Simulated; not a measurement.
Results of a calculation; reference values are marked as such.
Q: All-electron atom: Cf12+ in [Hg] 5f4 6p2 (the NIST ground configuration). Level of theory: Dirac Kohn-Sham, LB94 model potential, spin-unpolarised, spherical densities, finite nucleus; open shells fill j = l - 1/2 first; Fermi nuclear charge, rms radius 5.84 fm (estimated from 0.836 A^(1/3) + 0.57 fm) (a radial shooting solver on a logarithmic mesh with Libxc functionals). Some entries of the table are withheld. Estimate them.

| orbital | occ. | eigenvalue (Ry) | r(max) (bohr) | <1/r> (bohr^-1) |
|---|---|---|---|---|
| 1s1/2 | 2 | -9975.930 | 0.007207 | 137.9 |
| 2s1/2 | 2 | -1924.153 | 0.04393 | 35.42 |
| 2p1/2 | 2 | -1864.131 | 0.03067 | 35.51 |
| 2p3/2 | 4 | -1474.351 | 0.04045 | 24.57 |
| 3s1/2 | 2 | -508.0686 | 0.1245 | 12.78 |
| 3p1/2 | 2 | -479.7208 | 0.1146 | 12.73 |
| 3p3/2 | 4 | -388.5046 | 0.1338 | 9.824 |
| 3d3/2 | 4 | -343.1258 | 0.1024 | 9.731 |
| 3d5/2 | 6 | -325.3190 | 0.1074 | 9.187 |
| 4s1/2 | 2 | -146.0573 | 0.2763 | 5.476 |
| 4p1/2 | 2 | (1) | 0.2714 | 5.382 |
| 4p3/2 | 4 | (2) | 0.3081 | 4.384 |
| 4d3/2 | 4 | -87.34540 | 0.2949 | 4.217 |
| 4d5/2 | 6 | -82.94844 | 0.3052 | 4.026 |
| 4f5/2 | 6 | -55.21044 | 0.2551 | 3.792 |
| 4f7/2 | 8 | -53.99566 | 0.2596 | 3.720 |
| 5s1/2 | 2 | -45.48231 | 0.5615 | 2.512 |
| 5p1/2 | 2 | -40.05583 | 0.5729 | 2.408 |
| 5p3/2 | 4 | -33.60682 | 0.6461 | 2.022 |
| 5d3/2 | 4 | -25.51644 | 0.6839 | (3) |
| 5d5/2 | 6 | -24.52529 | 0.7061 | (4) |
| 6s1/2 | 2 | -18.35813 | 1.118 | 1.186 |
| 6p1/2 | 2 | -16.38869 | 1.179 | 1.113 |
| 5f5/2 | 4 | -15.32250 | 0.8075 | 1.400 |
| 5f7/2 | 0 | -15.13737 | 0.8198 | 1.377 |
| 6p3/2 | 0 | -14.70878 | 1.317 | 0.9772 |

A: 
(1) 4p1/2 eigenvalue (Ry): -132.8835
(2) 4p3/2 eigenvalue (Ry): -108.4481
(3) 5d3/2 <1/r> (bohr^-1): 1.823
(4) 5d5/2 <1/r> (bohr^-1): 1.750

Cost: the run behind this took 0.24 s on one thread (processor not recorded).
